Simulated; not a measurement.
A set of 12 reactions (hydrogenolysis), with CCSD(T)/CBS values in kJ/mol:

```csv
reaction,ΔE
`C=[CH][AlH][NH2]` + H₂ → `C=[CH][AlH2]` + NH₃,77.2
`ClB[TeH]` + H₂ → `B[TeH]` + HCl,60.7
`CC[Se][Hf]([Cl])([Cl])[Cl]` + H₂ → `C[Se][Hf]([Cl])([Cl])[Cl]` + CH₄,-59.4
`N[SiH]([SiH3])[SeH]` + H₂ → `N[SiH2][SiH3]` + H₂Se,54.2
`CC(C)CCCl` + H₂ → `CCCCCl` + CH₄,-61.7
`C[SiH]1NP1` + H₂ → `N1[SiH2]P1` + CH₄,-16.4
`[SH][GeH]` + H₂ → `[GeH2]` + H₂S,97.0
`CB(N)[SiH2]O` + H₂ → `NB[SiH2]O` + CH₄,-24.4
`C=C[CH2][Ge]([F])([O]C)[O]C` + H₂ → `C[O][GeH]([F])[O]C` + `C=CC`,-13.8
`[SiH3][O][Mg][SH]` + H₂ → `[MgH][SH]` + `O[SiH3]`,143.4
`O[SiH2]/C=C/[SiH3]` + H₂ → `C=C[SiH3]` + `O[SiH3]`,-13.0
`O[Si]1(S)CCO1` + H₂ → `O[SiH]1CCO1` + H₂S,54.1
```

Isolated molecules relaxed with PBE0-D4/def2-TZVP; ΔE leaves out vibrations. CBS: MP2 limit from def2 TZ/QZ plus the TZ coupled-cluster correction, frozen cores. This one scheme is used for every species. Functionals use def2-TZVPP. B3LYP here is the variant with VWN-RPA as its local correlation; programs differ in this. def2 core potentials past Kr. For Ge, Hf, Mg, Se, Te outer-core shells are correlated without core-valence functions, which leaves a few kJ/mol of doubt a bond. Scalar relativity is left out up to krypton. Each species was taken in one conformer, which may not be the lowest. Close contacts that the SMILES don't draw, and that count in the energies: H···Hf 2.67 Å in `CC[Se][Hf]([Cl])([Cl])[Cl]`.

Problem. Give the mean, mean absolute and largest difference (level minus CCSD(T)/CBS, kJ/mol) for: PBE-D4, r2SCAN-D4, B3LYP-D4, ωB97X-V, B2PLYP, r2SCAN, HF/def2-TZVPP, MP2/def2-TZVPP, CCSD/def2-TZVPP, HF/def2-QZVPP, MP2/def2-QZVPP, SCS-MP2/def2-QZVPP, MP2/CBS(def2), CCSD/CBS(def2). (Best estimate.)

Solution. The program gave:
```csv
level,mean,mean absolute,largest
PBE-D4,1.2,5.5,-20.2
r2SCAN-D4,1.8,4.6,10.8
B3LYP-D4,-2.8,3.5,-11.6
ωB97X-V,-5.1,5.1,-15.7
B2PLYP,-7.0,7.0,-12.5
r2SCAN,0.0,4.5,10.0
HF/def2-TZVPP,-26.1,26.1,-35.8
MP2/def2-TZVPP,4.2,4.2,7.1
CCSD/def2-TZVPP,-8.6,8.6,-14.6
HF/def2-QZVPP,-26.0,26.0,-37.2
MP2/def2-QZVPP,6.3,6.3,9.0
SCS-MP2/def2-QZVPP,-0.8,1.9,3.8
MP2/CBS(def2),7.8,7.8,11.7
CCSD/CBS(def2),-5.0,5.0,-7.9
```

The largest T1 diagnostic in the set is 0.015, for `B[TeH]` (customary mark 0.02).

CCSD(T)/CBS is a level of theory with its own doubt, and the functionals carry their triple-zeta basis error, so these figures describe this set and don't rank the functionals.

Wall-clock times of runs on species here (2 to 20 atoms): PBE-D4/def2-TZVPP single point (32 runs), 0.1 to 33 s each on 2 to 5 threads, plus one NVIDIA H100 GPU for 5 of the runs; r2SCAN-D4/def2-TZVPP single point (32 runs), 0.2 to 60 s each on 2 to 5 threads, plus one NVIDIA H100 GPU for 5 of the runs; CCSD(T)/def2-TZVPP single point (32 runs), 0.1 s to 4.1 min each on 2 to 5 threads, plus one NVIDIA H100 GPU for 7 of the runs; PBE0-D4/def2-TZVP vibrational analysis (24 runs), 0.15 s to 4.8 min each on 2 to 4 threads, plus one NVIDIA H100 GPU for one of the runs. They ran on various AMD EPYC, Arm Neoverse and Intel Xeon processors (where recorded). Some hosts and some GPUs were shared, and the program was a development build.
